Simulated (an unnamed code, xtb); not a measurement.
## Two isomers of C4H3BBrF

Structure X: `FB1C=CC(Br)=C1`, a singlet. Structure Y: `FB1C=CC=C1Br`, a singlet. Both are isolated molecules in the gas phase, relaxed with B3LYP/def2-SVP.

X (Å):

```yaml
atoms:
  - { symbol: C, position_ang: [1.1815, -0.9875, -0.0130] }
  - { symbol: C, position_ang: [2.4436, -0.5475, 0.1343] }
  - { symbol: C, position_ang: [2.6220, 0.8147, -0.5058] }
  - { symbol: C, position_ang: [1.5070, 1.3021, -1.0811] }
  - { symbol: B, position_ang: [0.4455, 0.1674, -0.8165] }
  - { symbol: Br, position_ang: [4.3175, 1.6422, -0.4280] }
  - { symbol: F, position_ang: [-0.8219, 0.1761, -1.1934] }
  - { symbol: H, position_ang: [0.8191, -1.9442, 0.3669] }
  - { symbol: H, position_ang: [3.2766, -1.0487, 0.6339] }
  - { symbol: H, position_ang: [1.4353, 2.2624, -1.5902] }
```

Y (Å):

```yaml
atoms:
  - { symbol: C, position_ang: [1.1195, -0.9484, 0.0534] }
  - { symbol: C, position_ang: [1.8806, -0.0915, 0.7673] }
  - { symbol: C, position_ang: [2.4034, 1.0708, -0.0436] }
  - { symbol: C, position_ang: [1.9823, 0.9848, -1.3189] }
  - { symbol: B, position_ang: [1.0974, -0.3426, -1.3985] }
  - { symbol: Br, position_ang: [2.3696, 2.1937, -2.7086] }
  - { symbol: F, position_ang: [0.4902, -0.8052, -2.4710] }
  - { symbol: H, position_ang: [0.6550, -1.8450, 0.4654] }
  - { symbol: H, position_ang: [2.1256, -0.1832, 1.8306] }
  - { symbol: H, position_ang: [3.0344, 1.8526, 0.3862] }
```

Energies in hartree; the thermal terms are from GFN2-xTB frequencies at re-optimised GFN2-xTB minima (ideal gas, soft modes damped towards free rotors, one conformer each, 298.15 K, 1 atm) and include the zero-point energy:

|  | X | Y |
| --- | --- | --- |
| E, CCSD(T)/def2-SVP | −2850.319818 | −2850.316597 |
| E, MP2/def2-SVP | −2850.249796 | −2850.245564 |
| E, MP2/def2-TZVPP | −2851.116990 | −2851.112051 |
| zero-point energy | 0.059837 | 0.059756 |
| H(298 K) − E | 0.067412 | 0.067415 |
| G(298 K) − E | 0.027651 | 0.027468 |

Question: Correct the CCSD(T) difference for the basis set by the MP2 change, then work out ΔE, ΔE₀, ΔH and ΔG for X → Y in kJ/mol (1 Eh = 2625.50 kJ/mol) and the equilibrium ratio [Y]/[X].

Answer: 1. Differences Y − X: CCSD(T) +0.003221, MP2 in the small set +0.004232, MP2 in the large set +0.004939 Eh.
2. ΔE = +0.003221 + (+0.004939 − (+0.004232)) = +0.003928 Eh = +10.31 kJ/mol.
3. ΔE₀ = ΔE + ΔZPE = +0.003928 + (−0.000081) Eh = +10.10 kJ/mol.
4. ΔH = ΔE + (+0.000003) Eh = +10.32 kJ/mol.
5. ΔG = ΔE + (−0.000183) Eh = +9.83 kJ/mol, so ΔS = (ΔH − ΔG)/T = +1.6 J/(mol K).
6. kT = 0.9442 mEh, so K = [Y]/[X] = exp(−ΔG/kT) = exp(−3.97) ≈ 0.019.

Structure X is favoured at this temperature. An error of 4 kJ/mol in ΔG would change K by a factor of 5. Mirror images and further conformers aren't counted.

As drawn, both hold the same kinds of bond in the same numbers.

Other levels gave ΔE = +9.0 (GFN2-xTB); +5.1 (HF/STO-3G, GFN2-xTB geometries); +12.2 (r2SCAN-D4/def2-SVP, GFN2-xTB geometries); +9.2 (B3LYP/def2-SVP); +5.7 (HF/def2-SVP); +11.1 (MP2/def2-SVP); +8.5 (CCSD(T)/def2-SVP) kJ/mol. The correlated steps freeze 15 core orbitals; the filled d shell of Br is correlated, in a basis made for valence electrons. Programs: unnamed code, xtb 6.7.1.

Wall-clock times with 10 atoms in the input: unnamed code (10 runs), 0.65 to 39 s each. They ran on 2 threads of Intel Xeon Platinum 8259CL (Skylake/Cascade Lake). The times give a sense of scale. The hosts were shared, and the unnamed code was a development build.
